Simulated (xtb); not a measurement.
xtb input (GFN-FF):

```bash
xtb mol.xyz --gfnff --opt tight --chrg -1 --uhf 0
```
mol.xyz:
```
3

Cu     0.00000000     0.00000000     0.00000000
Cl     0.00000000     0.00000000     2.15891506
Cl    -0.00000000    -0.00000000    -2.15891506
```

End of the output:

```
         :::::::::::::::::::::::::::::::::::::::::::::::::::::
         ::                     SUMMARY                     ::
         :::::::::::::::::::::::::::::::::::::::::::::::::::::
         :: total energy              -1.269592196550 Eh    ::
         :: gradient norm              0.000061017595 Eh/a0 ::
         ::.................................................::
         :: bond energy               -0.141988629829 Eh    ::
         :: angle energy               0.000000000000 Eh    ::
         :: torsion energy             0.000000000000 Eh    ::
         :: repulsion energy           0.002511029822 Eh    ::
         :: electrostat energy        -1.128854654537 Eh    ::
         :: dispersion energy         -0.001259942007 Eh    ::
         :: HB energy                  0.000000000000 Eh    ::
         :: XB energy                  0.000000000000 Eh    ::
         :: bonded atm energy          0.000000000000 Eh    ::
         :: external energy            0.000000000000 Eh    ::
         :: add. restraining           0.000000000000 Eh    ::
         :: total charge              -1.000000000000 e     ::
         :::::::::::::::::::::::::::::::::::::::::::::::::::::

           -------------------------------------------------
          |                Property Printout                |
           -------------------------------------------------

molecular dipole:
                 x           y           z       tot (Debye)
 q only:        0.000      -0.000       0.000       0.000
           -------------------------------------------------
          |                Geometry Summary                 |
           -------------------------------------------------

      molecular mass/u    :      134.4519151
   center of mass at/Å    :       -0.0000000       0.0000000       0.0000000
  moments of inertia/u·Å² :        0.5445790E-33   0.3446349E+03   0.3446349E+03
rotational constants/cm⁻¹ :        0.3095535E+35   0.4891446E-01   0.4891446E-01

 * 2 selected distances

     #   Z          #   Z                                           value/Å
     1  29 Cu       2  17 Cl                                      2.2046444 (max)
     1  29 Cu       3  17 Cl                                      2.2046444

 * 1 distinct bonds (by element types)

   Z      Z             #   av. dist./Å        max./Å        min./Å
  17 Cl  29 Cu          2     2.2046444     2.2046444     2.2046444

optimized geometry written to: xtbopt.xyz

           -------------------------------------------------
          | TOTAL ENERGY               -1.269592196550 Eh   |
          | GRADIENT NORM               0.000061017595 Eh/α |
           -------------------------------------------------
########################################################################
[WARNING] Runtime exception occurred
-1- gfnff_setup: Could not read topology file.
########################################################################

------------------------------------------------------------------------
------------------------------------------------------------------------
 total:
 SCF:
 ANC optimizer:
Note: The following floating-point exceptions are signalling: IEEE_UNDERFLOW_FLAG IEEE_DENORMAL
normal termination of xtb
```
